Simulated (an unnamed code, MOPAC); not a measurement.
System: BeO, net charge 0, singlet state. SMILES: [Be]=[O]
Geometry from a B3LYP-D3(BJ)/def2-TZVP (unnamed code) optimisation:
```xyz
2

Be     0.0000     0.0000    -0.8844
O      0.0000     0.0000     0.4422
```
Charge 0, spin multiplicity 1.

Wanted: vertical ionisation energy to the doublet, in eV. Terms: six Cartesian d functions in 6-31G* and its kin unless marked 5d; each state is the SCF solution reached for its charge and spin; spin-orbit terms left out; non-relativistic; open shells spin-unrestricted. First-principles rows: single points at B3LYP-D3(BJ) geometries (unnamed code). Semi-empirical rows: differences of heats of formation at the shared geometry for vertical values.

| species | coefficient | E at HF/6-31G* (unnamed code), Eh | E at B3LYP/def2-TZVPD (unnamed code), Eh | heat of formation at MNDO (MOPAC), kcal/mol |
|---|---|---|---|---|
| charge 1, doublet | +1 | -89.12455 | -89.56851 | 271.80 |
| charge 0, singlet | -1 | -89.40803 | -89.94114 | 38.62 |

 1 Eh = 27.2114 eV and 1 eV = 23.0605 kcal/mol.

Q: Compute it at each level from the table.

A: 
- HF/6-31G*: the sum of coefficient times E is 0.28348 Eh, or 7.714 eV. Result: 7.71 eV.
- B3LYP/def2-TZVPD: the sum of coefficient times E is 0.37263 Eh, or 10.140 eV. Result: 10.14 eV.
- MNDO: the sum of coefficient times heat of formation is 233.18 kcal/mol, or 10.11 eV.
